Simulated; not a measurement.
Species: Po XXXI. Configuration: [Kr] 4d10 4f8.

Calculated with a radial shooting solver on a logarithmic mesh with Libxc functionals: scalar-relativistic Kohn-Sham, BLYP, spin-polarised, spherical densities, finite nucleus; open shells are filled with parallel spins first (spin-orbit coupling, left out, can overturn this in heavy ions); Fermi nuclear charge, rms radius 5.5628 fm.

Energy parts (eV):
| part | energy |
|---|---|
| total | -591738.08 |
| kinetic | 674591.39 |
| electron-nucleus | -1425868.29 |
| Hartree | 169471.70 |
| exchange-correlation | -9932.88 |

Orbitals (lengths in bohr, moments of r in powers of bohr; <r^-3> diverges for s and p1/2; r(max) is where P^2 peaks):
| orbital | occ. | eigenvalue (eV) | <r^-3> | r(max) |
|---|---|---|---|---|
| 1s up | 1 | -94222.16 | - | 0.009481 |
| 1s down | 1 | -94222.18 | - | 0.009481 |
| 2s up | 1 | -17824.42 | - | 0.05525 |
| 2s down | 1 | -17824.16 | - | 0.05525 |
| 2p up | 3 | -15358.15 | 32580 | 0.04622 |
| 2p down | 3 | -15357.93 | 32590 | 0.04621 |
| 3s up | 1 | -5074.012 | - | 0.1558 |
| 3s down | 1 | -5066.787 | - | 0.1557 |
| 3p up | 3 | -4370.778 | 7663 | 0.1563 |
| 3p down | 3 | -4363.350 | 7684 | 0.1562 |
| 3d up | 5 | -3675.817 | 915.7 | 0.1274 |
| 3d down | 5 | -3670.116 | 918.4 | 0.1273 |
| 4s up | 1 | -1880.784 | - | 0.3444 |
| 4s down | 1 | -1869.930 | - | 0.3446 |
| 4p up | 3 | -1640.940 | 2097 | 0.3620 |
| 4p down | 3 | -1630.688 | 2084 | 0.3622 |
| 4d up | 5 | -1374.655 | 233.4 | 0.3626 |
| 4d down | 5 | -1364.525 | 231.5 | 0.3630 |
| 4f up | 7 | -1091.590 | 53.42 | 0.3122 |
| 4f down | 1 | -1080.226 | 53.13 | 0.3131 |

The highest occupied level is 4f down at -1080.2 eV. For comparison, the ionisation energy in NIST's Atomic Spectra Database is 1120 eV (theoretical). In exact Kohn-Sham theory the highest level is minus the ionisation energy; the functional's error, spin-orbit coupling or QED terms that a run lacks, the filling of open shells and the uncertainty of a tabulated value can all part the two. The density falls to 0.001 e/bohr^3 at r = 1.18 bohr.

Cost: the run behind this needed 0.22 s of wall time on one thread (processor not recorded).
